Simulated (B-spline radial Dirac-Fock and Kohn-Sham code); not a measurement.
## Scattering functions of Am⁷³⁺

System: Am⁷³⁺, configuration [Ar] 3d4.

The run's input, task.json:

```json
{"items": [{
  "Z": 95,
  "q": 73,
  "cfg": [[1, 0, 2], [2, 0, 2], [2, 1, 6], [3, 0, 2], [3, 1, 6], [3, 2, 4]],
  "A": 243,
  "rrms": 5.9048,
  "do": ["scatter"],
  "s": [0.0, 0.05, 0.1, 0.15, 0.2, 0.25, 0.3, 0.35, 0.4, 0.45, 0.5, 0.6, 0.7, 0.8, 0.9, 1.0, 1.1, 1.2, 1.4, 1.6, 1.8, 2.0, 2.5, 3.0, 3.5, 4.0, 5.0, 6.0],
  "pz": [0, 0.1, 0.15, 0.21, 0.31, 0.46, 0.67, 0.99, 1.4, 2.1, 3.1, 4.5, 6.6, 9.7, 14.0, 21.0, 31.0, 45.0, 65.0, 96.0, 140.0],
  "hv_scatter": [2000, 5000, 8047.8, 10000, 17479.3, 30000, 500000, 1000000]
}]}
```

Launch: `python xray_run.py task.json out`

Method: configuration-average Dirac-Fock orbitals. Computed with a radial finite-basis atomic code. f₀ is the Fourier transform of the spherical electron density, S the Waller-Hartree incoherent function, and s = sin θ/λ.

```tsv
s (Å⁻¹)	f₀	S
0	22.000	0.000
0.05	21.995	0.005
0.1	21.980	0.019
0.15	21.955	0.043
0.2	21.921	0.077
0.25	21.876	0.120
0.3	21.822	0.172
0.35	21.759	0.233
0.4	21.686	0.303
0.45	21.603	0.382
0.5	21.512	0.470
0.6	21.302	0.670
0.7	21.058	0.901
0.8	20.782	1.161
0.9	20.475	1.447
1	20.140	1.757
1.1	19.779	2.087
1.2	19.395	2.435
1.4	18.567	3.174
1.6	17.679	3.950
1.8	16.751	4.744
2	15.803	5.539
2.5	13.473	7.448
3	11.373	9.156
3.5	9.629	10.623
4	8.271	11.862
5	6.519	13.792
6	5.544	15.217
```

f₀ starts at the number of electrons, 22, and has fallen to half at s ≈ 3.11 Å⁻¹. The sum of ⟨r²⟩ over the electrons is 0.2692 bohr².
